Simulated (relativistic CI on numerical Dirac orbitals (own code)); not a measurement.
# Inner-shell lines of Cu¹⁴⁺

Calculated at this level of theory: Dirac-Coulomb-Breit CI, orbitals from a KLI potential per configuration, QED by a radiative potential, valence Slater integrals scaled by 0.9 (own radial code, finite nucleus).

CI space (outside the closed core 1s2 2s2): 2p6 3s2 3p3, 2p5 3s2 3p3 3d, 2p5 3s2 3p3 4s, 2p5 3s2 3p3 4d, 2p6 3s 3p4, 2p5 3s 3p4 4s. Levels of other configurations are missing.

The table holds the strongest lines. The upper levels have an inner-shell vacancy. Auger decay, open to those above the ionisation limit, is not computed, and radiative decays to configurations outside the model are missing too. Absolute energies can be off by a few tenths of a per cent, so close lines can change order. LS names give the leading component, which can be well under half, for lower levels too. Brackets number the levels in order of energy.

```tsv
E (eV)	Upper	Lower	A (s⁻¹)	gA (s⁻¹)
1007.62	2p5 3s2 3p3 3d 4P_5/2 [53]	2p6 3s2 3p3 4S°_3/2 [1]	6.30e+12	3.78e+13
1011.12	2p5 3s2 3p3 3d 2D_5/2 [127]	2p6 3s2 3p3 2P°_3/2 [5]	4.92e+12	2.95e+13
1013.09	2p5 3s2 3p3 3d 2D_3/2 [134]	2p6 3s2 3p3 2P°_3/2 [5]	7.34e+12	2.94e+13
1024.83	2p5 3s2 3p3 3d 2F_7/2 [161]	2p6 3s2 3p3 2D°_5/2 [3]	8.41e+12	6.73e+13
1026.66	2p5 3s2 3p3 3d 4D_5/2 [135]	2p6 3s2 3p3 4S°_3/2 [1]	6.79e+12	4.07e+13
1026.82	2p5 3s2 3p3 3d 2F_5/2 [163]	2p6 3s2 3p3 2D°_3/2 [2]	6.36e+12	3.82e+13
1027.03	2p5 3s2 3p3 3d 4P_3/2 [137]	2p6 3s2 3p3 4S°_3/2 [1]	1.07e+13	4.29e+13
1027.29	2p5 3s2 3p3 3d 2D_3/2 [164]	2p6 3s2 3p3 2D°_3/2 [2]	1.11e+13	4.45e+13
1027.45	2p5 3s2 3p3 3d 2D_3/2 [186]	2p6 3s2 3p3 2P°_1/2 [4]	1.10e+13	4.41e+13
1028.72	2p5 3s2 3p3 3d 4P_1/2 [144]	2p6 3s2 3p3 4S°_3/2 [1]	1.59e+13	3.19e+13
1030.98	2p5 3s2 3p3 3d 2D_5/2 [200]	2p6 3s2 3p3 2P°_3/2 [5]	1.02e+13	6.10e+13
1031.47	2p5 3s2 3p3 3d 2D_3/2 [201]	2p6 3s2 3p3 2P°_3/2 [5]	7.01e+12	2.80e+13
1033.19	2p5 3s2 3p3 3d 2D_5/2 [187]	2p6 3s2 3p3 2D°_3/2 [2]	5.65e+12	3.39e+13
1033.28	2p5 3s2 3p3 3d 2F_7/2 [190]	2p6 3s2 3p3 2D°_5/2 [3]	1.31e+13	1.05e+14
1033.33	2p5 3s2 3p3 3d 2D_3/2 [201]	2p6 3s2 3p3 2P°_1/2 [4]	7.63e+12	3.05e+13
1033.37	2p5 3s2 3p3 3d 2D_3/2 [191]	2p6 3s2 3p3 2D°_5/2 [3]	6.94e+12	2.78e+13
1036.05	2p5 3s2 3p3 3d 2P_3/2 [198]	2p6 3s2 3p3 2D°_5/2 [3]	1.05e+13	4.19e+13
1037.73	2p5 3s2 3p3 3d 2D_5/2 [211]	2p6 3s2 3p3 2P°_3/2 [5]	5.75e+12	3.45e+13
1211.33	2p5 3s2 3p3 4d 2D_5/2 [354]	2p6 3s2 3p3 2D°_5/2 [3]	5.68e+12	3.41e+13
1211.82	2p5 3s2 3p3 4d 2P_3/2 [355]	2p6 3s2 3p3 2D°_5/2 [3]	6.78e+12	2.71e+13
```

Time and hardware: the run behind this took 0.88 s (wall time) on one thread (processor not recorded).
